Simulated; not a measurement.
`C[CH](Cl)[ZnH]` + acetaldehyde → `O=C[CH2][ZnH]` + `CCCl`  (formal exchange of groups at a Zn–C bond)

Program: an electronic-structure code. Geometries: PBE0-D4/def2-TZVP. ΔE: electronic, gas phase. CCSD(T)/CBS adds triple-zeta CCSD(T) − MP2 to the extrapolated MP2 energy (def2 sets, frozen cores). This one scheme is used for every species. DFT in def2-TZVPP. Scalar relativity is left out up to krypton. One conformer a species, not always the lowest.

Is it downhill or uphill in electronic energy at CCSD(T)/CBS, and by how much? (Best estimate.)

Computed: Downhill: ΔE = -0.29 eV.

What do these levels give: PBE-D4, ωB97X-V, ωB97M-V, PBE0, SCS-MP2/def2-QZVPP, MP2/CBS(def2)? (Best estimate.)

The calculation gave: PBE-D4 -0.32, ωB97X-V -0.31, ωB97M-V -0.30, PBE0 -0.35, SCS-MP2/def2-QZVPP -0.31, MP2/CBS(def2) -0.32 eV.

Largest T1 diagnostic among the species: 0.016.

Wall times of runs on species here: PBE0-D4/def2-TZVP vibrational analysis (2 runs), 21 to 66 s each. They ran on 2 to 4 threads of Arm Neoverse V1. Shared hosts; development build.
